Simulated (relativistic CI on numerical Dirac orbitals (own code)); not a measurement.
One change at a time: Th⁴¹⁺

Base calculation: Dirac-Coulomb-Breit CI, KLI orbitals optimised for each configuration, model QED (radiative potential, 1s self-energy scaled to tabulated hydrogen-like ionisation energies), unscaled Slater integrals.

CI space (outside the closed core [Ar] 3d10): 4s²4p⁶4d¹⁰4f³, 4s²4p⁶4d⁹4f⁴, 4s²4p⁶4d¹⁰4f²5s, 4s²4p⁵4d¹⁰4f⁴, 4s²4p⁶4d¹⁰4f²5p, 4s²4p⁶4d¹⁰4f5s², 4s4p⁶4d¹⁰4f⁴, 4s²4p⁴4d¹⁰4f⁵, 4s²4p⁶4d¹⁰4f5s5p, 4s²4p⁶4d¹⁰4f²5d, 4s²4p⁶4d⁹4f³5s, 4s²4p⁶4d¹⁰4f5p², 4s²4p⁶4d¹⁰4f5s5d, 4s²4p⁶4d⁹4f²5s², 4s²4p⁶4d¹⁰4f²5f, 4s²4p⁶4d⁹4f³5p, 4s²4p⁶4d¹⁰4f5p5d, 4p⁶4d¹⁰4f⁵, 4s²4p⁶4d¹⁰4f²5g, 4s²4p⁶4d¹⁰4f²6s, 4s²4p⁶4d¹⁰4f5d², 4s²4p⁶4d¹⁰4f²6p, 4s²4p⁵4d¹⁰4f³5s, 4s²4p⁵4d¹⁰4f²5s², 4s²4p⁶4d¹⁰4f²6d, 4s²4p⁶4d¹⁰4f²6g, 4s²4p⁶4d¹⁰4f²7s, 4s4p⁶4d¹⁰4f²5s², 4p⁶4d¹⁰4f⁴5s. Levels of other configurations are missing.

Variants: (1) valence Slater integrals scaled by 0.9; (2) QED terms removed; (3) only the first 3 configurations. Shifts of the energy above 4s²4p⁶4d¹⁰4f³ ⁴I°9/2, in cm⁻¹, for the lowest level and the first level of each name with at least 55 % of one term (blank where a level changes its place among those of its configuration and J or its character, or is not in the variant):

```csv
Level,Base,Δ(1),Δ(2),Δ(3)
4s²4p⁶4d¹⁰4f³ ⁴I°9/2,0,0,0,0
4s²4p⁶4d¹⁰4f³ ⁴I°11/2,87490,+1147,-343,-341
4s²4p⁶4d¹⁰4f³ ⁴F°5/2,140315,-3825,-336,+2132
4s²4p⁶4d¹⁰4f³ ⁴G°7/2,166811,-5758,-362,+2587
4s²4p⁶4d¹⁰4f³ ⁴D°1/2,187731,-8378,-340,+2916
4s²4p⁶4d¹⁰4f³ ²D°5/2,265563,-6287,-684,+1996
4s²4p⁶4d¹⁰4f³ ⁴D°7/2,275474,-12038,-521,+4476
4s²4p⁶4d¹⁰4f³ ²P°1/2,281717,-7925,-679,+2438
4s²4p⁶4d¹⁰4f³ ²I°13/2,288108,-9084,-681,+1083
4s²4p⁶4d¹⁰4f³ ²L°17/2,294770,-9748,-687,+1567
4s²4p⁶4d¹⁰4f³ ²F°7/2,359051,-14251,-722,+5732
4s²4p⁶4d⁹4f⁴ ⁶G3/2,2330094,+9489,+677,-3956
```

At this charge energies of transitions that change n are usually good to better than 1 %, and those within a shell (Δn = 0) to a few per cent.

Ionisation energy from the two ground configurations alone: base 1896.46 eV; valence Slater integrals scaled by 0.9 1895.92 eV. The NIST ASD value (theoretical) is 1910 eV.

LS names give the leading component of a level, which can be under half, so a name can repeat, a term be missing and a line seem to break the LS rules.

Time and hardware: 4 timed runs behind this needed 0.89 to 18 s of wall time each, on one thread (processor not recorded).
